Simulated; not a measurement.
Q: The mean radii <r> (bohr) of the occupied orbitals of an atom or ion are listed with their occupations. All-electron calculation, scalar-relativistic Kohn-Sham, MS2 meta-GGA, spin-polarised, spherical densities, finite nucleus; meta-GGA in the generalised Kohn-Sham scheme; Fermi nuclear charge, rms radius of each element as measured or else 0.836 A^(1/3) + 0.57 fm. Program: a radial shooting solver on a logarithmic mesh with Libxc functionals.

orbital  occ.      <r>
1s up       1  0.01280
1s down     1  0.01280
2s up       1  0.05368
2s down     1  0.05368
2p up       3  0.05064
2p down     3  0.05064
3s up       1   0.1386
3s down     1   0.1386
3p up       3   0.1439
3p down     3   0.1438
3d up       5   0.1312
3d down     5   0.1312
4s up       1   0.2987
4s down     1   0.2987
4p up       3   0.3234
4p down     3   0.3234
4d up       5   0.3350
4d down     5   0.3349
4f up       7   0.3276
4f down     7   0.3275
5s up       1   0.6148
5s down     1   0.6134
5p up       3   0.6934
5p down     3   0.6911
5d up       5   0.8056
5d down     5   0.8027
6s up       1    1.341
6s down     1    1.363
6p up       3    1.656
6p down     3    1.677
5f up       7    1.199
7s up       1    3.228

Name the element and its charge. Open shells, if any, are filled with parallel spins first.

A: Z = 96, curium, charge +2: Cm2+ in [Rn] 5f7 7s1. The 1s radius gives Z: for a bare nucleus <r> = (2 gamma + 1)/(2Z) with gamma = sqrt(1 - (Z/c)^2), 0.01264 bohr for Z = 96, and screening makes it slightly larger (0.01280 here). The occupations add up to 94, and the charge is Z minus that.

The calculation behind this took 0.32 s (wall time) on one thread (processor not recorded).
